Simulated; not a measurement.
A set of 12 reactions (isomerisation), with CCSD(T)/CBS values in kJ/mol:

| reaction | ΔE |
| --- | --- |
| `BNC(C)C` → `CBN(C)C` | 2.6 |
| `C=C[SiH2]C=N` → `C[SiH](C)C#N` | -202.4 |
| `COC=N` → `C1NCO1` | 104.6 |
| `F[CH2][AlH][SiH3]` → `[CH3][AlH][SiH2]F` | -235.4 |
| `CC1COC1` → `CCCC=O` | -93.1 |
| `C=CC(=O)OCCCC` → `CC(=O)CC(=O)C(C)C` | -31.4 |
| `CC(=N)C=O` → `NC1CC1=O` | 121.7 |
| `CN([SiH2]O)[SiH2]O` → `CO[SiH2]N[SiH2]O` | 10.4 |
| `C[B](C)[GeH3]` → `B[CH2][GeH2][CH3]` | 7.1 |
| `C[C](=O)[GeH2][F]` → `O[C]1(F)[CH2][GeH2]1` | 206.5 |
| `NC=C=O` → `N=C1CO1` | 51.4 |
| `C[SiH](C)OP` → `CC[SiH2]PO` | 147.3 |

Program: an electronic-structure code. Geometries: PBE0-D4/def2-TZVP. ΔE: electronic, gas phase. CCSD(T)/CBS adds triple-zeta CCSD(T) − MP2 to the extrapolated MP2 energy (def2 sets, frozen cores). Functionals use def2-TZVPP. B3LYP here is the variant with VWN-RPA as its local correlation; programs differ in this. For Ge outer-core shells are correlated without core-valence functions, which leaves a few kJ/mol of doubt a bond. Scalar relativity is left out up to krypton. Each species was taken in one conformer, which may not be the lowest.

Give the mean, mean absolute and largest difference (level minus CCSD(T)/CBS, kJ/mol) for: r2SCAN-D4, B3LYP-D4, B2PLYP, PBE, r2SCAN, PBE0, SCS-MP2/def2-TZVPP, CCSD(T)/def2-TZVPP, HF/def2-QZVPP, MP2/def2-QZVPP, SCS-MP2/def2-QZVPP, HF/CBS(def2), MP2/CBS(def2), CCSD/CBS(def2). (Estimate.)

Computed: 
```json
{"level": "r2SCAN-D4", "mean": "-0.5", "mean absolute": "4.7", "largest": "-12.7"}
{"level": "B3LYP-D4", "mean": "4.4", "mean absolute": "7.3", "largest": "17.6"}
{"level": "B2PLYP", "mean": "2.5", "mean absolute": "5.6", "largest": "18.6"}
{"level": "PBE", "mean": "-1.0", "mean absolute": "9.5", "largest": "-20.7"}
{"level": "r2SCAN", "mean": "-0.4", "mean absolute": "4.6", "largest": "-12.8"}
{"level": "PBE0", "mean": "-2.0", "mean absolute": "8.5", "largest": "-22.3"}
{"level": "SCS-MP2/def2-TZVPP", "mean": "-0.4", "mean absolute": "5.8", "largest": "20.3"}
{"level": "CCSD(T)/def2-TZVPP", "mean": "0.6", "mean absolute": "2.3", "largest": "7.8"}
{"level": "HF/def2-QZVPP", "mean": "8.1", "mean absolute": "12.9", "largest": "55.9"}
{"level": "MP2/def2-QZVPP", "mean": "-3.6", "mean absolute": "5.9", "largest": "-22.2"}
{"level": "SCS-MP2/def2-QZVPP", "mean": "-0.6", "mean absolute": "5.5", "largest": "17.7"}
{"level": "HF/CBS(def2)", "mean": "8.1", "mean absolute": "13.0", "largest": "56.2"}
{"level": "MP2/CBS(def2)", "mean": "-3.9", "mean absolute": "5.5", "largest": "-21.1"}
{"level": "CCSD/CBS(def2)", "mean": "0.3", "mean absolute": "1.9", "largest": "4.2"}
```

The largest T1 diagnostic in the set is 0.015, for `NC=C=O` (customary mark 0.02).

CCSD(T)/CBS is a level of theory with its own doubt, and the functionals carry their triple-zeta basis error, so these figures describe this set and don't rank the functionals.

Wall-clock times of runs on species here (7 to 21 atoms): PBE0-D4/def2-TZVPP single point (24 runs), 1.4 to 15 s each on 2 to 5 threads, plus one NVIDIA H100 GPU for 4 of the runs; r2SCAN-D4/def2-TZVPP single point (24 runs), 2.7 to 11 s each on 2 to 5 threads, plus one NVIDIA H100 GPU for 4 of the runs; PBE0-D4/def2-TZVP relaxation (24 runs), 12 to 87 s each on 2 to 5 threads, plus one NVIDIA H100 GPU for 5 of the runs; PBE0-D4/def2-TZVP vibrational analysis (13 runs), 47 s to 2.9 min each on 2 to 4 threads, plus one NVIDIA H100 GPU for one of the runs. They ran on various AMD EPYC, Arm Neoverse and Intel Xeon processors (where recorded). Some hosts and some GPUs were shared, so the times are rough. The program was a development build.
